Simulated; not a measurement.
Calculated with an electronic-structure code (gas phase, PBE0-D4/def2-TZVP geometries, no zero-point term in ΔE). CCSD(T)/CBS adds triple-zeta CCSD(T) − MP2 to the extrapolated MP2 energy (def2 sets, frozen cores). This one scheme is used for every species. DFT in def2-TZVPP. HSE06 is defined as in plane-wave codes. Elements past krypton have def2 core potentials. For In outer-core shells are correlated without core-valence functions, which leaves a few kJ/mol of doubt a bond. One conformer a species, not always the lowest.

Reaction (ligand exchange at the In–N bond): `C[O][In]([NH2])[F]` + HCl → `C[O][In]([F])[Cl]` + NH₃

```tsv
level	ΔE (kJ/mol)	difference from CCSD(T)/CBS
r2SCAN-D4	-100.2	-6.5
B97M-V	-106.3	-12.6
PBE0-D4	-99.8	-6.1
r2SCAN	-100.3	-6.6
PBE0	-100.1	-6.4
r2SCAN0	-103.2	-9.5
HSE06	-100.3	-6.6
RPA@PBE/def2-TZVPP	-87.6	6.1
CCSD/def2-SVP	-101.8	-8.1
HF/def2-TZVPP	-116.9	-23.2
CCSD(T)/CBS	-93.7	0
```

**Question.** What do rigid-rotor, harmonic-oscillator terms from PBE0-D4/def2-TZVP frequencies (298.15 K, 1 bar) make of the CCSD(T)/CBS value? (Estimate.)

**Answer.** The program gave: ΔZPE = +9.2 kJ/mol, ΔH = -84.6 kJ/mol, ΔS = 8 J/(mol·K), ΔG = -86.8 kJ/mol. Modes under 50 cm⁻¹ make the entropy rough.

Largest T1 diagnostic among the species: 0.016.

From PBE to PBE0 (25 % exact exchange), in def2-TZVPP and without D4, ΔE moves by −4.9 kJ/mol. Leaving LDA and LC-ωPBE aside and taking each functional with its dispersion term where it has one, the values, not all of them listed here, spread over 12.1 kJ/mol, from B97M-V to BLYP-D4. LDA lies +9.0 kJ/mol from PBE without D4. In def2-TZVPP, CCSD(T) changes the Hartree–Fock value by +24.6 kJ/mol (the triples alone add +1.8 kJ/mol) and MP2 changes it by +25.0 kJ/mol.

CCSD(T)/CBS has its own doubt, a few kJ/mol and more with outer-core shells, so smaller differences from it don't rank the levels.

Wall times of runs on species here (2 to 10 atoms): BLYP-D4/def2-TZVPP single point (4 runs), 0.2 to 2.8 s each on 2 to 4 threads; r2SCAN-D4/def2-TZVPP single point (4 runs), 0.6 to 5 s each on 2 to 4 threads; CCSD(T)/def2-TZVPP single point (4 runs), 0.25 s to 2.9 min each on 2 to 4 threads, plus one NVIDIA H100 GPU for one of the runs; PBE0-D4/def2-TZVP vibrational analysis (4 runs), 1.5 s to 2 min each on 2 to 4 threads, plus one NVIDIA H100 GPU for one of the runs. They ran on AMD EPYC 7R13 or Arm Neoverse V1 (where recorded). Some hosts and some GPUs were shared, and the program was a development build.
